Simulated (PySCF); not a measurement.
**Eu(CO3) at several levels of theory**

Computed with PySCF 2.14.0 (density fitting, no spin-orbit coupling) at the geometry relaxed with PBE0:

```xyz
5
Eu(CO3) (singlet in the valence; each metal's 4f electrons, 7 of them, lie in its core potential, out of spins and levels)
Eu    0.0000    0.0000   -0.4782
O     1.1109    0.0000    1.4186
O    -1.1109    0.0000    1.4186
C     0.0000    0.0000    2.1815
O     0.0000    0.0000    3.3859
```

```csv
level,basis,state,HOMO (eV),gap (eV),charge on Eu1 (e),population of f-type functions on Eu1 (polarisation alone where 4f lies in the core),dipole about the centre of mass (D),largest force component (eV/Å)
PBE0,"Eu lcecp-0-SVP with ECP53, O def2-SVP, C def2-SVP",singlet,–,–,0.97,0.04,13.36,0.00
BLYP,the same,singlet,–,–,0.79,0.04,12.02,1.48
PBE0,"Eu lcecp-0-TZVP with ECP53, O def2-TZVP, C def2-TZVP",singlet,–,–,1.17,0.05,13.97,0.46
```

In the lcecp rows the 4f levels are missing from HOMO and gap, and the state counts the valence alone.

Charges are Mulliken's, which hang on the basis. The relaxation used the grid (50, 194), these runs (75, 302) or, all-electron (x2c bases, spin-free X2C Hamiltonian), (99, 590).

**Question.** What does TPSS with Eu lcecp-0-SVP with ECP53, O def2-SVP, C def2-SVP give here?

**Answer.** state singlet, charge on Eu1 (e) 0.88, population of f-type functions on Eu1 (polarisation alone where 4f lies in the core) 0.04, dipole about the centre of mass (D) 12.52, largest force component (eV/Å) 1.14. Time: 10 s on 2 threads of Arm Neoverse V1, with other jobs on the host, from an already converged density.

An lcecp potential fixes the number of 4f electrons, so in runs with it no electron can move into or out of that shell.
